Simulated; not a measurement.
`OC(=S)O[SiH3]` + `NCN[SiH3]` → `NC([SiH3])N[SiH3]` + `OC(O)=S`  (formal exchange of groups at the Si–O bond)

Calculated with an electronic-structure code (gas phase, PBE0-D4/def2-TZVP geometries, no zero-point term in ΔE). CBS: MP2 limit from def2 TZ/QZ plus the TZ coupled-cluster correction, frozen cores. DFT in def2-TZVPP. Each species was taken in one conformer, which may not be the lowest.

CCSD(T)/CBS gives +1.28 eV.

Question: Another level gave +1.18 eV. Which?
A. r2SCAN-D4/def2-TZVPP
B. HF/def2-TZVPP
C. PBE0-D4/def2-TZVPP
D. PBE-D4/def2-TZVPP

Answer: C. PBE0-D4 1.18, r2SCAN-D4 1.23, PBE-D4 1.10, HF/def2-TZVPP 1.54 eV.

Largest T1 diagnostic among the species: 0.016.

In def2-TZVPP, CCSD(T) changes the Hartree–Fock value by −0.26 eV (the triples alone add −0.03 eV) and MP2 changes it by −0.22 eV. The D4 term adds −0.06 eV with B3LYP and −0.03 eV with PBE0; it sums over pairs of atoms, weighted by their polarisabilities, and B3LYP, whose exchange is more repulsive, gets the larger term.

B3LYP here is the variant with VWN-RPA as its local correlation; programs differ in this.

CCSD(T)/CBS has its own doubt, a few kJ/mol and more with outer-core shells, so smaller differences from it don't rank the levels.

Wall-clock times of runs on species here: CCSD(T)/def2-TZVPP single point (4 runs), 10 s to 2 min each. They ran on 2 to 4 threads of various AMD EPYC, Arm Neoverse and Intel Xeon processors, plus one NVIDIA H100 GPU for one of the runs. Shared hosts and GPUs; development build.
